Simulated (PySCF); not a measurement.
Q: Give a PBE0-D3(BJ)/def2-SVP geometry of `[H][Pt]([CH3])(<-[P](F)(F)F)<-[P](F)(F)F` (trans-PtH(PF3)2Me). (Singlet state.)

A: 
```
atom  x, y, z in Å
Pt1    0.5819   -0.0138    0.0133
H2     2.2156   -0.0662    0.0765
P3     0.6300    2.1731    0.2785
F4     1.9816    2.9765    0.2765
F5     0.0169    2.7362    1.6149
F6    -0.1592    3.0488   -0.7648
C7    -1.5690    0.0462   -0.0932
H8    -2.0337   -0.7970    0.4412
H9    -1.8768   -0.0170   -1.1499
H10   -2.0107    0.9622    0.3270
P11    0.5703   -2.2097   -0.2017
F12    1.8591   -2.9814   -0.6654
F13   -0.4558   -2.8630   -1.2016
F14    0.2303   -3.0387    1.0919
```

Any rigid rotation of these coordinates is as good. Atoms count from 1 in this order. Pt1 (platinum bonded to C, 2 P and H) is square planar (angles from 88.7° to 179.3°). P3 (phosphorus bonded to 3 F and Pt) is distorted tetrahedral (angles from 98.4° to 121.7°). All 6 F–P bonds measure 1.572 to 1.575 Å.

Bonds between heavy atoms (Å): Pt1–P3 2.203, Pt1–C7 2.154, Pt1–P11 2.206, P3–F4 1.572, P3–F5 1.574, P3–F6 1.574, P11–F12 1.572, P11–F13 1.575, P11–F14 1.574.

Level of theory: PBE0-D3(BJ)/def2-SVP geometry optimisation, gas phase, def2 core potentials past Kr in PySCF.

Point group: near Cs, missed by 0.35 Å at most; the miss may be what the optimiser left on a soft mode. Whether it is a minimum is left open (no frequencies).

Hardware: one thread of an Intel Xeon Platinum 8259CL at 2.50 GHz, shared host. Cost: 6.3 min of wall time, 0.92 GiB resident at most. These figures are those of the optimisation.
